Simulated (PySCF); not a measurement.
Two species compared at the same levels of theory.

First species: C5H7NO2Si.
Geometry (GFN2-xTB, Å), atoms numbered from 1 in this order:
```xyz
16
C5H7NO2Si angstrom
O     -2.261    1.992    0.390
Si    -1.557    0.587    0.744
O     -1.979   -0.635   -0.253
C     -0.902   -1.422   -0.720
C      0.362   -0.708   -0.378
C      1.698   -0.847   -0.607
C      2.332    0.238    0.051
C      1.357    0.983    0.647
N      0.146    0.416    0.382
H     -2.370    2.299   -0.508
H     -1.851    0.382    2.146
H     -1.022   -1.561   -1.800
H     -0.951   -2.406   -0.237
H      2.178   -1.620   -1.172
H      3.387    0.433    0.067
H      1.424    1.877    1.235
```

Second species: C5H7NO2Si.
Geometry (GFN2-xTB, Å), atoms numbered from 1 in this order:
```xyz
16
C5H7NO2Si angstrom
N      3.540    0.258    0.053
C      2.420    0.122    0.232
C      0.997   -0.036    0.431
C      0.522   -1.314   -0.278
O     -0.823   -1.583   -0.018
Si    -2.049   -0.511   -0.036
C     -1.212    1.197    0.267
O     -1.765    2.189    0.676
C      0.271    1.218   -0.082
H      0.809   -0.150    1.507
H      0.682   -1.218   -1.360
H      1.097   -2.175    0.082
H     -2.687   -0.446   -1.351
H     -2.887   -0.927    1.072
H      0.732    2.123    0.326
H      0.346    1.260   -1.173
```

Levels: B3LYP/def2-SVPD for HOMO energy, LUMO energy, HOMO–LUMO gap and static isotropic polarisability; TDDFT B3LYP/def2-SVPD for lowest singlet excitation; TDA B3LYP/def2-SVPD for lowest triplet excitation (Tamm–Dancoff). Geometries: GFN2-xTB. Each species is one conformer at its optimised geometry, gas phase, non-relativistic unless stated. Electronic properties by PySCF.

The conformers computed, where there is a choice (atom-mapped SMILES and torsion angles):
- `[OH:1][Si@H:2]1[O:3][CH2:4][c:5]2[cH:6][cH:7][cH:8][n:9]21`: H–O1–Si2–O3 -41°

The conformers of `N#C[C@@H]1CO[SiH2]C(=O)C1` aren't listed.

Which has the higher S1 energy?

The first: 5.14 eV against 3.30 eV, a difference of 1.84 eV.

Which of the two has the higher HOMO–LUMO gap, and by how much?

The first: 5.80 eV against 4.96 eV, a difference of 0.84 eV.

Which of the two has the higher T1 energy, and by how much?

The first: 4.22 eV against 2.67 eV, a difference of 1.55 eV.

Which of the two has the higher LUMO energy, and by how much?

The first: -0.15 eV against -2.13 eV, a difference of 1.98 eV.

Which has the higher static isotropic polarisability?

The second: 89.9 au against 88.9 au, a difference of 1.0 au.

Which of the two has the higher HOMO energy, and by how much?

The first: -5.95 eV against -7.09 eV, a difference of 1.14 eV.

On the first: In wavenumbers S1 is 41400 cm⁻¹ (1 eV = 8065.54 cm⁻¹). S1 lies 0.66 eV below the HOMO–LUMO gap; its leading configuration is HOMO→LUMO, weight 0.97.

On the second: The vertical singlet–triplet gap S1 − T1 is 0.63 eV (TDDFT singlet less Tamm–Dancoff triplet; S1: HOMO→LUMO, weight 0.98; T1: HOMO→LUMO, weight 0.98). The polarisability is 13.33 Å³ as a volume (1 au = 0.148185 Å³), or 1.22 au for each of the 74 electrons.

Run times: of two timed runs behind this (TDDFT B3LYP/def2-SVPD; inputs of 16 atoms), the shorter needed 37 s of wall time and the longer 52 s, on one thread of Arm Neoverse V1 or Intel Xeon 6975P-C. The hosts were shared with other jobs, which can slow a run.
